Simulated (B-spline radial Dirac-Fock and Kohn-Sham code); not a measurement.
**Pa³⁺: photoemission with 581 eV photons**

System: Pa³⁺, configuration [Rn] 5f2.

Input file task.json (cfg lists n, l and occupation; rrms is the nuclear radius in fm):

```json
{"items": [{
  "Z": 91,
  "q": 3,
  "cfg": [[1, 0, 2], [2, 0, 2], [2, 1, 6], [3, 0, 2], [3, 1, 6], [3, 2, 10], [4, 0, 2], [4, 1, 6], [4, 2, 10], [4, 3, 14], [5, 0, 2], [5, 1, 6], [5, 2, 10], [5, 3, 2], [6, 0, 2], [6, 1, 6]],
  "A": 231,
  "rrms": 5.6995,
  "do": ["binding", "quiet", "photo"],
  "hv": [56.1, 57.6, 59.6, 65.6, 95.9, 112.0, 125.0, 255.0, 450.0, 581.0, 880.0, 1340.0, 3230.0, 5060.0, 11400.0, 14200.0, 17600.0, 23500.0, 28900.0, 30300.0, 58700.0, 90000.0, 108000.0, 130000.0]
}]}
```

Command: `python xray_run.py task.json out`

Method: independent-particle photoionisation in a Dirac-Hartree-Slater potential with a Latter tail, all multipoles, thresholds from Dirac-Fock ΔSCF. Computed with a B-spline atomic structure program. The asymmetry parameter β is from the dipole term alone. Kinetic energies are from the vacuum level. Open shells are spread statistically over j, without multiplet splitting.

```csv
subshell,electrons,binding (eV),kinetic (eV),σ (kb),β
N6 (4f5/2),6,396.5,184.5,1700,0.33
N7 (4f7/2),8,386.6,194.4,2310,0.34
O1 (5s),2,341.5,239.5,33.5,1.29
O2 (5p1/2),2,276.9,304.1,23.4,0.14
O3 (5p3/2),4,227.0,354.0,108,0.50
O4 (5d3/2),4,129.3,451.7,81.3,0.06
O5 (5d5/2),6,121.8,459.2,134,0.50
O6 (5f5/2),0.86,28.54,552.5,18.3,0.63
O7 (5f7/2),1.14,27.92,553.1,23.8,0.67
P1 (6s),2,76.21,504.8,8.86,1.48
P2 (6p1/2),2,55.44,525.6,5.36,0.56
P3 (6p3/2),4,46.58,534.4,20.4,0.78
```

Branching ratios of the spin-orbit partners (statistical value in brackets): 4f 1.36 (1.33), 5p 4.61 (2.00), 5d 1.65 (1.50), 5f 1.30 (1.33), 6p 3.80 (2.00).

Run: 16 s of CPU time on 1 thread of Intel(R) Xeon(R) Platinum 8488C (shared host), peak memory 0.52 GiB.
